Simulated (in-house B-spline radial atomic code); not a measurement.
Orbital energies and mean radii along the 67-electron series, configuration [Kr] 4d10 4f14 5s2 5p5. The effective charge is n√(-2ε), a non-relativistic measure. Computed with an all-electron radial atomic-structure program (B-spline basis): Dirac-Hartree-Fock, average of the configuration, finite nuclei.

For ions that NIST doesn't list, the configuration is carried over from the isoelectronic series.

```json
{"ion": "Es32+", "Z": "99", "energy of 5p1/2 (Eh)": "-44.41", "mean radius of 5p1/2 (bohr)": "0.55492", "energy of 4d3/2 (Eh)": "-72.622", "mean radius of 4d3/2 (bohr)": "0.30814", "effective charge of 5p1/2": "47.122"}
{"ion": "Fm33+", "Z": "100", "energy of 5p1/2 (Eh)": "-46.694", "mean radius of 5p1/2 (bohr)": "0.54342", "energy of 4d3/2 (Eh)": "-75.881", "mean radius of 4d3/2 (bohr)": "0.30323", "effective charge of 5p1/2": "48.319"}
{"ion": "Md34+", "Z": "101", "energy of 5p1/2 (Eh)": "-49.041", "mean radius of 5p1/2 (bohr)": "0.5323", "energy of 4d3/2 (Eh)": "-79.21", "mean radius of 4d3/2 (bohr)": "0.29847", "effective charge of 5p1/2": "49.518"}
{"ion": "No35+", "Z": "102", "energy of 5p1/2 (Eh)": "?", "mean radius of 5p1/2 (bohr)": "?", "energy of 4d3/2 (Eh)": "?", "mean radius of 4d3/2 (bohr)": "?", "effective charge of 5p1/2": "?"}
{"ion": "Lr36+", "Z": "103", "energy of 5p1/2 (Eh)": "?", "mean radius of 5p1/2 (bohr)": "?", "energy of 4d3/2 (Eh)": "?", "mean radius of 4d3/2 (bohr)": "?", "effective charge of 5p1/2": "?"}
{"ion": "Rf37+", "Z": "104", "energy of 5p1/2 (Eh)": "-56.464", "mean radius of 5p1/2 (bohr)": "0.50105", "energy of 4d3/2 (Eh)": "-89.615", "mean radius of 4d3/2 (bohr)": "0.28497", "effective charge of 5p1/2": "53.134"}
{"ion": "Db38+", "Z": "105", "energy of 5p1/2 (Eh)": "-59.07", "mean radius of 5p1/2 (bohr)": "0.49126", "energy of 4d3/2 (Eh)": "-93.223", "mean radius of 4d3/2 (bohr)": "0.28071", "effective charge of 5p1/2": "54.346"}
{"ion": "Sg39+", "Z": "106", "energy of 5p1/2 (Eh)": "-61.744", "mean radius of 5p1/2 (bohr)": "0.48176", "energy of 4d3/2 (Eh)": "-96.902", "mean radius of 4d3/2 (bohr)": "0.27658", "effective charge of 5p1/2": "55.563"}
{"ion": "Bh40+", "Z": "107", "energy of 5p1/2 (Eh)": "-64.488", "mean radius of 5p1/2 (bohr)": "0.47254", "energy of 4d3/2 (Eh)": "-100.65", "mean radius of 4d3/2 (bohr)": "0.27255", "effective charge of 5p1/2": "56.784"}
{"ion": "Hs41+", "Z": "108", "energy of 5p1/2 (Eh)": "?", "mean radius of 5p1/2 (bohr)": "?", "energy of 4d3/2 (Eh)": "?", "mean radius of 4d3/2 (bohr)": "?", "effective charge of 5p1/2": "?"}
{"ion": "Mt42+", "Z": "109", "energy of 5p1/2 (Eh)": "-70.19", "mean radius of 5p1/2 (bohr)": "0.45484", "energy of 4d3/2 (Eh)": "-108.36", "mean radius of 4d3/2 (bohr)": "0.26481", "effective charge of 5p1/2": "59.241"}
{"ion": "Ds43+", "Z": "110", "energy of 5p1/2 (Eh)": "-73.151", "mean radius of 5p1/2 (bohr)": "0.44634", "energy of 4d3/2 (Eh)": "-112.32", "mean radius of 4d3/2 (bohr)": "0.26109", "effective charge of 5p1/2": "60.478"}
{"ion": "Rg44+", "Z": "111", "energy of 5p1/2 (Eh)": "-76.189", "mean radius of 5p1/2 (bohr)": "0.43806", "energy of 4d3/2 (Eh)": "-116.35", "mean radius of 4d3/2 (bohr)": "0.25746", "effective charge of 5p1/2": "61.721"}
{"ion": "Cn45+", "Z": "112", "energy of 5p1/2 (Eh)": "-79.304", "mean radius of 5p1/2 (bohr)": "0.42998", "energy of 4d3/2 (Eh)": "-120.45", "mean radius of 4d3/2 (bohr)": "0.25393", "effective charge of 5p1/2": "62.97"}
{"ion": "Fl47+", "Z": "114", "energy of 5p1/2 (Eh)": "-85.778", "mean radius of 5p1/2 (bohr)": "0.4144", "energy of 4d3/2 (Eh)": "-128.87", "mean radius of 4d3/2 (bohr)": "0.24712", "effective charge of 5p1/2": "65.49"}
{"ion": "Mc48+", "Z": "115", "energy of 5p1/2 (Eh)": "-89.14", "mean radius of 5p1/2 (bohr)": "0.40687", "energy of 4d3/2 (Eh)": "-133.19", "mean radius of 4d3/2 (bohr)": "0.24383", "effective charge of 5p1/2": "66.761"}
{"ion": "Lv49+", "Z": "116", "energy of 5p1/2 (Eh)": "-92.59", "mean radius of 5p1/2 (bohr)": "0.3995", "energy of 4d3/2 (Eh)": "-137.57", "mean radius of 4d3/2 (bohr)": "0.24063", "effective charge of 5p1/2": "68.041"}
{"ion": "Ts50+", "Z": "117", "energy of 5p1/2 (Eh)": "-96.13", "mean radius of 5p1/2 (bohr)": "0.3923", "energy of 4d3/2 (Eh)": "-142.03", "mean radius of 4d3/2 (bohr)": "0.2375", "effective charge of 5p1/2": "69.329"}
{"ion": "Og51+", "Z": "118", "energy of 5p1/2 (Eh)": "-99.763", "mean radius of 5p1/2 (bohr)": "0.38524", "energy of 4d3/2 (Eh)": "-146.56", "mean radius of 4d3/2 (bohr)": "0.23444", "effective charge of 5p1/2": "70.627"}
```

Task: Fill in the row of No35+.

Result: energy of 5p1/2 (Eh): -51.45; mean radius of 5p1/2 (bohr): 0.52155; energy of 4d3/2 (Eh): -82.608; mean radius of 4d3/2 (bohr): 0.29384; effective charge of 5p1/2: 50.72.

Task: Fill in the row of Lr36+.

Result: energy of 5p1/2 (Eh): -53.924; mean radius of 5p1/2 (bohr): 0.51114; energy of 4d3/2 (Eh): -86.077; mean radius of 4d3/2 (bohr): 0.28934; effective charge of 5p1/2: 51.925.

Task: Fill in the row of Hs41+.

Result: energy of 5p1/2 (Eh): -67.303; mean radius of 5p1/2 (bohr): 0.46357; energy of 4d3/2 (Eh): -104.47; mean radius of 4d3/2 (bohr): 0.26863; effective charge of 5p1/2: 58.01.

Task: How does the screening of 5p1/2 change?

Result: Z less the effective charge goes from 51.88 at Z = 99 to 47.37 at Z = 118.

Cost: 19 timed runs behind this took 0.82 to 2 s of wall time each (median 1.1 s), on one thread (processor not recorded).
